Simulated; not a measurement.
Start from `CC(C)O[SiH2]Cl` and change one atom or group to get `CC(C)O[SiH](F)Cl`.

PBE0-D4/def2-TZVP geometries, multiplicity 1. Each molecule was computed in one conformer, which needn't be the lowest.

```csv
property,`CC(C)O[SiH2]Cl`
LUMO energy (PBE/def2-TZVPP) / eV,-0.30
HOMO–LUMO gap (ωB97M-V/def2-TZVPP) / eV,13.09
size of the dipole moment (B3LYP/def2-TZVPP) / D,1.76
LUMO energy (B3LYP/def2-TZVPP) / eV,0.36
LUMO energy (PBE0/def2-TZVPP) / eV,0.57
LUMO energy (ωB97M-V/def2-TZVPP) / eV,2.25
```

(1) What does the change do to each property? (Best estimate.)

## Answers

(1) The program gave:
```json
{"property": "LUMO energy (PBE/def2-TZVPP) / eV", "`CC(C)O[SiH](F)Cl`": "0.12", "shift": "0.42"}
{"property": "HOMO–LUMO gap (ωB97M-V/def2-TZVPP) / eV", "`CC(C)O[SiH](F)Cl`": "13.75", "shift": "0.66"}
{"property": "size of the dipole moment (B3LYP/def2-TZVPP) / D", "`CC(C)O[SiH](F)Cl`": "1.81", "shift": "0.05"}
{"property": "LUMO energy (B3LYP/def2-TZVPP) / eV", "`CC(C)O[SiH](F)Cl`": "0.70", "shift": "0.34"}
{"property": "LUMO energy (PBE0/def2-TZVPP) / eV", "`CC(C)O[SiH](F)Cl`": "1.01", "shift": "0.44"}
{"property": "LUMO energy (ωB97M-V/def2-TZVPP) / eV", "`CC(C)O[SiH](F)Cl`": "2.54", "shift": "0.29"}
```

With PBE0 the HOMO falls by 0.33 eV and the LUMO rises by 0.44 eV, so the gap widens by about 0.77 eV. PBE moves the HOMO by -0.29 eV and ωB97M-V by -0.37 eV. Dipoles are sizes alone; their direction can turn.

B3LYP here is the variant with VWN-RPA as its local correlation; programs differ in this.

Positive LUMOs are unbound, so they and the gaps depend on the basis.

Wall times of runs on species here (15 atoms): PBE0-D4/def2-TZVPP single point (2 runs), 2.9 to 9.5 s each; wB97M-V/def2-TZVPP single point (2 runs), 4.6 to 15 s each; PBE0-D4/def2-TZVP relaxation (2 runs), 2.4 to 2.9 min each. They ran on one NVIDIA H100 GPU, with 2 threads of AMD EPYC 7R13. The hosts and some GPUs were shared with other jobs. The program was a development build.
